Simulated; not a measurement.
Ideal-gas functions of CH₄BrFSn, SMILES `[CH3][SnH]([F])[Br]` at 298.15 K and 1 bar, from a frequency run at PBE0-D4/def2-TZVP.

Molar mass 233.66 g/mol, point group C1 (symmetry number 1), electronic degeneracy 1, moments of inertia 121.949, 406.337, 465.799 u Å². Harmonic wavenumbers (cm⁻¹, unscaled): 63, 109, 135, 151, 263, 533, 552, 565, 621, 781, 791, 1229, 1444, 1447, 1970, 3075, 3178, 3183.

Use S(trans) = R[1.5 ln M + 2.5 ln T − 1.1517]; rotational temperatures θ = 24.2544 K / I; S(rot) = R[ln(√π/σ · √(T³/θAθBθC)) + 1.5]; for each mode x = 1.438777 ν̃/T, S = R[x/(eˣ − 1) − ln(1 − e⁻ˣ)] and H = RT x/(eˣ − 1); 1 cm⁻¹ = 0.0119627 kJ/mol; R = 8.31446 J/(mol·K).

Problem. By hand: the entropy, in J/(mol·K).

Solution. Translation 176.9. Rotation: θ = 0.1989, 0.0597, 0.0521 K, giving 119.0. Vibration, mode by mode: 18.25, 13.75, 12.02, 11.13, 6.87, 2.43, 2.26, 2.15, 1.74, 0.93, 0.90, 0.15, 0.06, 0.06, 0.01, 0.00, 0.00, 0.00, in all 72.7. Electronic 0.0. Sum 368.6 J/(mol·K).

Problem. By hand: H − E and G − E in kJ/mol, counted from the electronic energy.

Solution. Zero-point energy ½ × 20090 × 0.0119627 = 120.2; thermal vibration 11.1; translation, rotation and pV give 4 RT = 9.9. H − E = 141.2 kJ/mol, and G − E = 141.2 − 298.15 × 368.6/1000 = 31.3 kJ/mol.

Vibration gives 20 % of the entropy, 44.0 J/(mol·K) of it from the modes under 150 cm⁻¹: soft modes count most, and the harmonic formula is weakest for them. The sum counts one conformer and one mirror image; others add a mixing term.

Wall-clock times of runs on this molecule (8 atoms): PBE0-D4/def2-TZVP relaxation, 27 s; PBE0-D4/def2-TZVP vibrational analysis, 2.2 min. They ran on 4 threads (processor not recorded). The program was a development build.
